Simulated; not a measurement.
Species: CH3FGe, charge 0, singlet. Like other simple germylenes, it has a singlet ground state. CH3FGe (SMILES [CH3][Ge][F]).
B3LYP-D3(BJ)/def2-TZVP minimum from the program:
```xyz
6

Ge    -0.0875    -0.0549     0.4666
F     -0.2123    -1.2961    -0.8033
C      0.4878     1.4049    -0.7711
H      0.6539     2.3514    -0.2547
H     -0.2769     1.5403    -1.5419
H      1.4087     1.1002    -1.2774
```

Total energies in cc-pVDZ, 18 correlated electrons, 16 frozen orbitals. Radicals and triplets start from unrestricted determinants; spin-orbit coupling is neglected. Correlated methods leave the cores frozen (noble-gas shells, and filled d and f shells in the p block). No relativity. The restricted determinant of CH3FGe ([CH3][Ge][F], singlet) is stable towards broken spin symmetry.

| method | program | energy (Eh) | minus CCSDT(Q) (mEh) |
|---|---|---|---|
| HF | unnamed code | -2214.40959 | 453.63 |
| MP2 | unnamed code | -2214.82100 | 42.22 |
| CCSD | unnamed code | -2214.85094 | 12.28 |
| CCSD(T) | unnamed code | -2214.86134 | 1.88 |
| CCSDT(Q) | unnamed code | -2214.86322 | 0.00 |

Rough core times of the program's runs on a shared machine: CCSD(T) under 20 s, CCSDT(Q) 90 s.
